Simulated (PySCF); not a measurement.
A side-by-side comparison of computed properties.

First species: CH₁₁NSi₃.
SMILES: `N[SiH2][SiH2]C[SiH3]`

Second species: 3-methoxypropanoic acid, C₄H₈O₃.
Bonds: C1–O2, O2–C3, C3–C4, C4–C5, C5–O6 (double), C5–O7. Hydrogens: H8, H9, H10 on C1; H11, H12 on C3; H13, H14 on C4; H15 on O7.

Levels: wB97X-D/def2-SVPD for dipole moment, HOMO energy, LUMO energy, HOMO–LUMO gap, static isotropic polarisability and electronic spatial extent ⟨r²⟩ about the centre of nuclear charge; TDDFT wB97X-D/def2-SVPD for lowest singlet excitation; TDA wB97X-D/def2-SVPD for lowest triplet excitation (Tamm–Dancoff); GFN2-xTB for rotational constant A and rotational constant C. Geometries: GFN2-xTB. Each structure is a single optimised conformer of the isolated species, non-relativistic unless stated. Electronic properties by PySCF.

The conformers computed, where there is a choice (atom-mapped SMILES and torsion angles):
- `[NH2:1][SiH2:2][SiH2:3][CH2:4][SiH3:5]`: N1–Si2–Si3–C4 -168°, Si2–Si3–C4–Si5 -63°, H–N1–Si2–Si3 48°, H–N1–Si2–Si3 -173°
- `[CH3:1][O:2][CH2:3][CH2:4][C:5](=[O:6])[OH:7]`: C1–O2–C3–C4 180°, O2–C3–C4–C5 180°, C3–C4–C5–O6 0°, H–O7–C5–C4 180°

(1) Which has the higher LUMO energy?

(2) Which of the two has the higher ⟨r²⟩, and by how much?

(3) Which of the two has the higher dipole moment, and by how much?

(4) Which has the higher rotational constant A?

(5) Which has the higher HOMO energy?

(6) Which of the two has the higher static isotropic polarisability, and by how much?

(7) Which has the higher T1 energy?

(8) Which of the two has the higher S1 energy, and by how much?

## Answers

(1) The second: 1.89 eV against 1.25 eV, a difference of 0.64 eV.

(2) The first: 1345 bohr² against 1111 bohr², a difference of 234 bohr².

(3) The first: 1.36 D against 0.47 D, a difference of 0.89 D.

(4) The second: 8.676 GHz against 4.673 GHz, a difference of 4.003 GHz.

(5) The first: -9.21 eV against -9.55 eV, a difference of 0.34 eV.

(6) The first: 103.3 au against 61.7 au, a difference of 41.6 au.

(7) The first: 5.60 eV against 5.52 eV, a difference of 0.08 eV.

(8) The second: 6.01 eV against 5.91 eV, a difference of 0.10 eV.

On the first: The principal polarisabilities are 89.2, 101.4 and 119.2 au; their mean is the isotropic value. No computed singlet falls in the visible range (750 to 380 nm, 1.65 to 3.26 eV); S1 lies 2.65 eV above its blue end.

On the second: The principal polarisabilities are 49.3, 60.4 and 75.5 au; their mean is the isotropic value. The polarisability is 9.15 Å³ as a volume (1 au = 0.148185 Å³), or 1.10 au for each of the 56 electrons.

Time and hardware: of two timed runs behind this (TDDFT wB97X-D/def2-SVPD; inputs of 15 to 16 atoms), the shorter needed 41 s of wall time and the longer 42 s, on one thread (processor not recorded).
